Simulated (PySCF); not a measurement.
acetate (C₂H₃O₂), SMILES C(C)(=O)[O-], charge -1.

The structure is a stationary point at PBE0-D3(BJ)/def2-SVPD.

Computed with PBE0-D3(BJ)/def2-SVPD run with PySCF.

No scaling factor is applied to the harmonic values.

A small imaginary wavenumber (i) marks a very flat motion, where grid noise or a shallow saddle decides the sign.

| mode | ν (cm⁻¹) | IR (km/mol) | moving atoms (share of kinetic energy) |
|---|---|---|---|
| 1 | 22i | 0.0 | H 92 % |
| 2 | 437 | 1.7 | O 48 %, H 30 %, C 22 % |
| 3 | 617 | 5.3 | C 44 %, H 42 %, O 14 % |
| 4 | 636 | 10.3 | O 50 %, C 39 %, H 12 % |
| 5 | 900 | 42.8 | O 47 %, C 43 %, H 9 % |
| 6 | 986 | 6.9 | H 65 %, C 26 %, O 9 % |
| 7 | 1029 | 3.9 | C 52 %, H 44 % |
| 8 | 1295 | 3.2 | H 75 %, C 22 % |
| 9 | 1408 | 251.0 | C 44 %, O 38 %, H 18 % |
| 10 | 1433 | 56.0 | H 79 %, C 13 % |
| 11 | 1445 | 3.3 | H 96 % |
| 12 | 1719 | 715.9 | C 70 %, O 28 % |
| 13 | 3027 | 44.2 | H 97 % |
| 14 | 3117 | 41.2 | H 91 %, C 9 % |
| 15 | 3133 | 50.6 | H 90 %, C 10 % |
